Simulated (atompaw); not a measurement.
What the settings do to the PAW (atompaw) potential of Be

Base potential:

* Element: beryllium (Be)
* Generator: atompaw 4.2.0.5
* Type: PAW
* Functional: PBEsol
* Relativity: scalar-relativistic
* Frozen core: [He]
* Valence charge: 2
* Reference configuration: 2s2 2p0
* Partial waves: 2s (bound): rc 3.00 bohr; 2s channel at 1.8 Ry: rc 3.00 bohr; 2p (bound, empty): rc 3.00 bohr; 2p channel at 2.4 Ry: rc 3.00 bohr; 3d channel at 0.4 Ry: rc 3.00 bohr; 3d channel at 2.2 Ry: rc 3.00 bohr
* Local potential: ultrasoft scheme with l = 3 at -0.5 Ry, radius 2.95 bohr
* Core correction: smooth core density matched at 1.70 bohr
* Augmentation charge: gaussian compensation charge, radius 2.85 bohr; PAW radius 3.00 bohr; waves and projectors: custom polynom vanderbiltortho

Cutoffs, loose and tight: the cutoffs (Ry, on a coarse ladder) from which the occupation-weighted sum of valence levels, in a spherical-Bessel basis at the reference potential, stays within 10 and 1 mRy of its value at 400 Ry. They see the waves, projectors and local potential, not the compensation charge or the core. A dash means not determined.

| change | outcome | cutoff, loose | cutoff, tight | bound ghosts |
| --- | --- | --- | --- | --- |
| base | generated | 6 Ry | 6 Ry | none |
| wave 2s (bound): rc 3.00 bohr becomes 2s (bound): rc 1.60 bohr | failed: atompaw: The overlap operator has at least one negative eigenvalue! | – | – | – |
| wave 2s (bound): rc 3.00 bohr becomes 2s (bound): rc 1.76 bohr | generated | 8 Ry | 15 Ry | none |
| wave 2s (bound): rc 3.00 bohr becomes 2s (bound): rc 1.88 bohr | generated | 6 Ry | 12 Ry | none |
| wave 2s (bound): rc 3.00 bohr becomes 2s (bound): rc 2.24 bohr | generated | 6 Ry | 8 Ry | none |
| wave 2s (bound): rc 3.00 bohr becomes 2s (bound): rc 2.46 bohr | generated | 6 Ry | 6 Ry | none |
| wave 2s (bound): rc 3.00 bohr becomes 2s (bound): rc 2.60 bohr | generated | 6 Ry | 6 Ry | none |
| wave 2s (bound): rc 3.00 bohr becomes 2s (bound): rc 2.72 bohr | generated | 6 Ry | 6 Ry | none |
| wave 2s (bound): rc 3.00 bohr becomes 2s (bound): rc 2.96 bohr | generated | 6 Ry | 6 Ry | none |

Problem. What comes out with this change to the base: wave 2s (bound): rc 3.00 bohr becomes 2s (bound): rc 2.08 bohr?

Solution. outcome: generated; cutoff, loose: 6 Ry; cutoff, tight: 10 Ry; bound ghosts: none.

Cost: 10 timed runs behind this (1 unconverged or failed) lasted 0.45 to 0.81 s of wall time each (median 0.72 s), on one thread (processor not recorded).
